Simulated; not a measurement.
Reaction: SiH2Cl2 (dichlorosilane, SMILES Cl[SiH2]Cl) → SiH2Cl2 (parent SMILES Cl[SiH2]Cl, triplet)
Each species at its own B3LYP-D3(BJ)/def2-TZVP minimum.

Property: adiabatic triplet-singlet gap (electronic), in kcal/mol. UHF or UKS for unpaired electrons; spin-orbit terms are left out. CBS(X,Y): correlation extrapolated as X^-3, Hartree-Fock from the larger set. A bracket is a step between two methods taken in the basis named. The functionals are non-relativistic, so their misses hold any scalar relativity. 'core' is core correlation in cc-pwCVTZ (1s frozen past Ne), 'X2C' scalar relativity in cc-pVTZ-DK, both at CCSD(T). The spin of H2Cl2Si (parent SMILES Cl[SiH2]Cl, triplet) was assumed, and the state is the lowest solution found for it.

CCSD(T)/CBS(cc-pV(T+d)Z,cc-pV(Q+d)Z) + [CCSDT(Q) - CCSD(T)]/cc-pV(D+d)Z + core + X2C gives 108.3 kcal/mol.

Problem. How far off this value is PBE/def2-TZVPD, in which direction, and how far these levels: r2SCAN/def2-TZVPD, B3LYP/def2-TZVPD, PBE0/def2-TZVPD, CCSD(T)/CBS(cc-pV(T+d)Z,cc-pV(Q+d)Z) + core + X2C?

Solution. PBE gives 92.4 kcal/mol, 15.9 kcal/mol below it. Differences of the others: r2SCAN/def2-TZVPD -12.5; B3LYP/def2-TZVPD -9.8; PBE0/def2-TZVPD -9.6; CCSD(T)/CBS(cc-pV(T+d)Z,cc-pV(Q+d)Z) + core + X2C 0.6 kcal/mol.
